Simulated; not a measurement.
The gradient vanishes at this geometry of CH5NSi2.

```xyz
9

Si    -1.7032    -0.0353    -0.0157
C      0.1673    -0.0910     0.1916
N      0.9018    -0.5422     1.1374
Si     1.9126     0.1378    -0.1800
H     -2.2287    -1.4236     0.0073
H     -2.0223     0.6078    -1.3123
H     -2.2850     0.7519     1.1004
H      2.6004     1.4144     0.0909
H      2.6569    -0.8198    -1.0196
```
Charge 0, spin multiplicity 1.

Question: Is this stationary point a minimum or a saddle point for PBE0/def2-TZVP, restricted? Give the evidence from the Hessian.

Answer: First-order saddle, 94i cm⁻¹. Vibrational wavenumbers (cm⁻¹): 94i, 186, 232, 420, 541, 563, 622, 650, 671, 727, 900, 931 (the lowest ones). The lowest imaginary mode moves mainly H7, H5, H6. Stepping along it and relaxing lowers the energy by 0.85 kcal/mol: the bonds are kept (that point against this one: another conformation, H–Si–C–Si torsions 59/83/180° against 0/83/120°), and the point group is then Cs (minimum). Another start of this set ends 15.8 kcal/mol lower than the final point (C1=N[SiH2][SiH2]1; Cs).
